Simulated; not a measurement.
## Ring closure by c–h transfer

Start structure (CH5BrOSi, singlet), relaxed at PBE0-D4/def2-TZVP:

Si1  (-0.082, 1.290, 0.238)
Br2  (0.297, 1.803, -1.895)
O3  (0.531, -0.170, 0.604)
C4  (0.123, -1.382, 0.004)
H5  (0.429, -1.419, -1.046)
H6  (-1.555, 1.317, 0.404)
H7  (0.616, 2.273, 1.088)
H8  (0.603, -2.201, 0.541)
H9  (-0.963, -1.511, 0.062)
(Å)

The step: CH₅BrOSi ([CH3][O][SiH2][Br]) → CH₄OSi ([CH2]1[O][SiH2]1) + HBr; bonds formed: Si1–C4, Br2–H5; bonds broken: Si1–Br2, C4–H5. Computed with an electronic-structure code (basis: def2-TZVPP and def2-QZVPP); correlated methods freeze the cores. Filled d shells of the heavier atoms are correlated. The def2 sets are not built for correlating such inner shells, so the correlated values are less sure here. Extrapolation: Hartree–Fock as exp(−7.88 √X), correlation as X^−2.97. Energies below are by CCSD(T) at an estimated basis limit (MP2 extrapolated from triple and quadruple zeta, plus CCSD(T) − MP2 in triple zeta).

Task: What are the electronic barrier and the energy of the step, from the start structure to the end structure? (To be estimated.)

Result: The calculation gives: Barrier 331.6 kJ/mol; step energy 285.2 kJ/mol (uphill); reverse barrier, their difference, 46.4 kJ/mol. Barrier and step energy count from the start structure, the reverse barrier from the end structure.

The saddle point: One imaginary mode of 819i cm⁻¹.
```json
{"pair": "Si1–C4", "start (Å)": "2.69", "saddle (Å)": "1.90", "end (Å)": "1.82"}
{"pair": "Br2–H5", "start (Å)": "3.33", "saddle (Å)": "1.69", "end (Å)": "1.44"}
{"pair": "Si1–Br2", "start (Å)": "2.23", "saddle (Å)": "2.89", "end (Å)": "3.90"}
{"pair": "C4–H5", "start (Å)": "1.09", "saddle (Å)": "1.59", "end (Å)": "2.30"}
```

Zero-point energy (harmonic, PBE0-D4): ZPE is 160.4 kJ/mol at the start and 141.4 kJ/mol at the saddle, so the barrier goes from 331.6 to 312.6 kJ/mol.

The T1 diagnostic stays at or below 0.012.

Labels in which every atom is bracketed show which atoms are joined, not bond orders.

For scale, one of the runs: CCSD(T)/def2-TZVPP, 222 basis functions, launched by `dft run in.yaml --threads 4 --pin off --events-out ev --progress --plain --max-ram 9574MiB`. Time: 2.2 min of wall clock on 4 CPU threads of an Arm Neoverse V1; the host was shared. Peak host memory: 3.5 GiB.
